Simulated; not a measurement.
Task: These are the eigenvalues of the occupied orbitals of an atom or ion with whole-number occupations (eV). All-electron calculation, non-relativistic Kohn-Sham, r2SCAN, spin-polarised, spherical densities, point nucleus; meta-GGA in the generalised Kohn-Sham scheme. Program: a radial shooting solver on a logarithmic mesh with Libxc functionals.

| orbital | eigenvalue |
|---|---|
| 1s up | -95118.86 |
| 1s down | -95094.72 |
| 2s up | -22066.43 |
| 2s down | -22036.12 |
| 2p up | -21681.19 |
| 2p down | -21639.09 |

Which element is it, and in what charge state? The configuration may be excited. Open shells, if any, are filled with parallel spins first.

Result: Z = 86, radon, charge +77: Rn77+ in [He] 2s2 2p5. The list shows which subshells hold electrons but not how many an open one holds; the 1s level, -3495.6 hartree, gives Z - s = 83.6 by -(Z - s)^2/2, which with screening narrows Z to a few neighbours, and the depths of the outer levels then fix element, charge and occupations together.

The calculation behind this needed 0.05 s on one thread (processor not recorded).
